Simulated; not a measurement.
Values are calculated unless marked as measured or tabulated.
Species: Ds. Configuration: [Rn] 5f14 6d9 7s1 (a chosen configuration; the ground configuration is not known).

Level of theory: scalar-relativistic Kohn-Sham, AM05, spin-polarised, spherical densities, finite nucleus; open shells are filled with parallel spins first (spin-orbit coupling, left out, can overturn this in heavy ions); Fermi nuclear charge, rms radius 6.05 fm (estimated from 0.836 A^(1/3) + 0.57 fm) (a radial shooting solver on a logarithmic mesh with Libxc functionals).

Energy parts (hartree):
| part | energy |
|---|---|
| total | -44654.6946 |
| kinetic | 58158.0739 |
| electron-nucleus | -118195.8942 |
| Hartree | 16023.1407 |
| exchange-correlation | -640.0149 |

Orbitals (lengths in bohr, moments of r in powers of bohr; r(90%) holds 90 % of the orbital's charge):
orbital	occ.	eigenvalue (hartree)	<r>	<r^2>	r(90%)
1s up	1	-6717.597	0.01016	0.0001502	0.0193
1s down	1	-6717.597	0.01016	0.0001502	0.0193
2s up	1	-1355.109	0.04265	0.002188	0.0674
2s down	1	-1355.108	0.04265	0.002188	0.0674
2p up	3	-1031.956	0.04256	0.002233	0.0700
2p down	3	-1031.955	0.04256	0.002233	0.0700
3s up	1	-361.0831	0.1111	0.01420	0.164
3s down	1	-361.0823	0.1111	0.01420	0.164
3p up	3	-274.6281	0.1202	0.01681	0.180
3p down	3	-274.6273	0.1202	0.01681	0.180
3d up	5	-219.9652	0.1107	0.01432	0.171
3d down	5	-219.9642	0.1107	0.01432	0.171
4s up	1	-101.7798	0.2372	0.06353	0.339
4s down	1	-101.7786	0.2372	0.06353	0.339
4p up	3	-73.77785	0.2648	0.07963	0.381
4p down	3	-73.77661	0.2648	0.07963	0.381
4d up	5	-52.97832	0.2735	0.08587	0.402
4d down	5	-52.97692	0.2734	0.08587	0.402
4f up	7	-33.35352	0.2601	0.07806	0.396
4f down	7	-33.35220	0.2601	0.07805	0.396
5s up	1	-25.70439	0.4697	0.2467	0.660
5s down	1	-25.70188	0.4697	0.2467	0.660
5p up	3	-16.41680	0.5418	0.3294	0.767
5p down	3	-16.41434	0.5418	0.3294	0.767
5d up	5	-8.91488	0.6138	0.4268	0.885
5d down	5	-8.91211	0.6137	0.4267	0.885
5f up	7	-2.04510	0.7525	0.6622	1.14
5f down	7	-2.04024	0.7517	0.6603	1.14
6s up	1	-4.34731	0.9749	1.059	1.37
6s down	1	-4.33833	0.9739	1.057	1.37
6p up	3	-1.94541	1.231	1.700	1.76
6p down	3	-1.92797	1.227	1.689	1.76
6d up	5	-0.22382	1.939	4.462	3.01
6d down	4	-0.19098	1.938	4.488	3.03
7s up	1	-0.30895	2.625	7.828	3.86
7s down	0	-0.27104	2.668	8.137	3.96

The highest occupied level is 6d down at -5.197 eV. The configuration is held as typed, so some empty levels lie below it. The spin density at the nucleus is 1229 e/bohr^3 (1s 3, 2s -1, 3s 1, 4s 1, 5s 0, 6s -29, 7s 1254). The density falls to 0.001 e/bohr^3 at r = 4.42 bohr. Summed over all electrons, <r^2> = 79.21 bohr^2, which gives a Langevin (diamagnetic) susceptibility term of -62.7 x 10^-6 cm^3/mol. The electron density at the nucleus is 3.352e+07 e/bohr^3 (large components only). Spin moment in Bohr magnetons: 2.

The calculation behind this took 0.44 s on one thread (processor not recorded).
